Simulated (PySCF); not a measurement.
Computed spectra and the visible range. Vertical TDDFT excitations of isolated species (PySCF; the level stands beside each; core orbitals frozen in the response), one conformer each, no solvent. Relativistic effects are left out although some hold elements past zinc.

1. `CC(C)n1ccnn1`
2. `FP(F)P([SiH3])[SiH3]`
3. `O=C=CCl`
4. `CC(C)N1C=NN=C1`
5. `Cc1cc[se]n1`
6. `C[Si](Cl)(C)Cl`

**Question.** For which of them does the calculation put a singlet between 380 and 750 nm?

**Answer.** 3.

1. (PBE0/def2-SVPD on a GFN2-xTB geometry) 218 nm (f 0.006); 185 nm (f 0.072); 179 nm (f 0.001); 178 nm (f 0.010); 176 nm (f 0.007).
2. (PBE0/def2-SVPD on a GFN2-xTB geometry) 281 nm (f 0.001); 230 nm (f 0.000); 224 nm (f 0.034); 213 nm (f 0.100); 204 nm (f 0.029).
3. (PBE0/def2-SVPD on a PBE0-D3(BJ)/def2-SVP geometry) 434 nm (f 0.000); 213 nm (f 0.004); 208 nm (f 0.003); 185 nm (f 0.001); 177 nm (f 0.000). S1 lies in the visible range (380 to 750 nm), at 434 nm, dark in the vertical dipole picture (f under 0.0005); light of that wavelength is violet to blue, and its complementary colour is yellow-green to yellow; a Tamm–Dancoff triplet lies at 517 nm, without intensity as long as spin–orbit coupling is left out.
4. (PBE0/def2-SVPD on a GFN2-xTB geometry) 217 nm (f 0.000); 194 nm (f 0.010); 190 nm (f 0.003); 179 nm (f 0.000); 176 nm (f 0.097).
5. (B3LYP/def2-SVPD on a PBE0-D3(BJ)/def2-SVP geometry) 250 nm (f 0.000); 245 nm (f 0.122); 235 nm (f 0.001); 214 nm (f 0.001); 210 nm (f 0.022).
6. (PBE0/def2-SVPD on a PBE0-D3(BJ)/def2-SVP geometry) 160 nm (f 0.069); 154 nm (f 0.059); 154 nm (f 0.058); 152 nm (f 0.000); 149 nm (f 0.000).

Wall time of the runs: TDDFT PBE0/def2-SVPD (5 runs, 5 to 17 atoms), 11 s to 1.7 min each; TDDFT B3LYP/def2-SVPD (11 atoms), 1.7 min. They ran on one thread of Arm Neoverse V1 or Intel Xeon 6975P-C (where recorded). This isn't a like-for-like benchmark. Some hosts were shared with other jobs.
